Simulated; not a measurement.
Species: C$_{2}$H$_{3}$FSi, SMILES `C=C[Si]F` (charge 0, multiplicity 1).

Give a relaxed geometry from PBE0-D3(BJ)/def2-TZVP.

This is not unique; one that fits is the end point of this relaxation (other conformers can exist; outside a Z-matrix the atoms follow the SMILES, hydrogens last).
Z-matrix (Å, degrees):
```
C
C 1 1.3370
H 2 1.0870 1 123.66
H 1 1.0886 2 119.63 3 -0.08
H 2 1.0901 3 115.60 1 180.00
Si 1 1.8707 4 125.54 2 179.88
F 6 1.6192 1 100.37 4 -0.06
```
